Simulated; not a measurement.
Results of a calculation; reference values are marked as such.
Lu I, 71 electrons, occupied as [Xe] 4f14 5d1 6s2.

Level of theory: scalar-relativistic Kohn-Sham, BLYP, spin-polarised, spherical densities, point nucleus; open shells are filled with parallel spins first (spin-orbit coupling, left out, can overturn this in heavy ions) (a radial shooting solver on a logarithmic mesh with Libxc functionals).

Energy parts (hartree):
part                       energy
total                 -14564.2513
kinetic                15917.0912
electron-nucleus      -35892.0849
Hartree                 5711.7742
exchange-correlation    -301.0318

Orbitals (lengths in bohr, moments of r in powers of bohr; r(90%) holds 90 % of the orbital's charge):
| orbital | occ. | eigenvalue (hartree) | r(90%) | <r^4> |
|---|---|---|---|---|
| 1s down | 1 | -2324.510 | 0.0351 | 7.065e-07 |
| 1s up | 1 | -2324.510 | 0.0351 | 7.065e-07 |
| 2s up | 1 | -395.6805 | 0.127 | 0.0001080 |
| 2s down | 1 | -395.6798 | 0.127 | 0.0001080 |
| 2p up | 3 | -348.0784 | 0.119 | 0.00008342 |
| 2p down | 3 | -348.0778 | 0.119 | 0.00008342 |
| 3s down | 1 | -89.65457 | 0.312 | 0.004022 |
| 3s up | 1 | -89.65451 | 0.312 | 0.004022 |
| 3p down | 3 | -75.37367 | 0.318 | 0.004285 |
| 3p up | 3 | -75.37365 | 0.318 | 0.004285 |
| 3d up | 5 | -58.23615 | 0.299 | 0.003332 |
| 3d down | 5 | -58.23587 | 0.299 | 0.003332 |
| 4s up | 1 | -17.83225 | 0.687 | 0.09678 |
| 4s down | 1 | -17.83202 | 0.687 | 0.09678 |
| 4p up | 3 | -13.14688 | 0.739 | 0.1291 |
| 4p down | 3 | -13.14669 | 0.739 | 0.1290 |
| 4d up | 5 | -7.03916 | 0.823 | 0.1980 |
| 4d down | 5 | -7.03883 | 0.823 | 0.1979 |
| 5s up | 1 | -2.23738 | 1.69 | 3.597 |
| 5s down | 1 | -2.22917 | 1.69 | 3.573 |
| 5p up | 3 | -1.15894 | 2.07 | 7.942 |
| 5p down | 3 | -1.14716 | 2.06 | 7.871 |
| 4f up | 7 | -0.34317 | 1.25 | 1.607 |
| 4f down | 7 | -0.34094 | 1.25 | 1.558 |
| 6s up | 1 | -0.17133 | 5.38 | 360.3 |
| 6s down | 1 | -0.15939 | 5.50 | 393.5 |
| 5d up | 1 | -0.06521 | 4.92 | 290.3 |
| 5d down | 0 | -0.05118 | 5.22 | 382.3 |

The highest occupied level is 5d up at -1.774 eV. For comparison, the ionisation energy in NIST's Atomic Spectra Database is 5.426 eV (measured). In exact Kohn-Sham theory the highest level is minus the ionisation energy, but local and semilocal functionals leave it too shallow, through self-interaction and a potential that decays too fast; potentials with the right tail come closer. Summed over all electrons, <r^2> = 74.06 bohr^2, which gives a Langevin (diamagnetic) susceptibility term of -58.7 x 10^-6 cm^3/mol. The density falls to 0.001 e/bohr^3 at r = 5.05 bohr. Spin moment in Bohr magnetons: 1.

Time and hardware: the calculation behind this needed 0.37 s on one thread (processor not recorded).
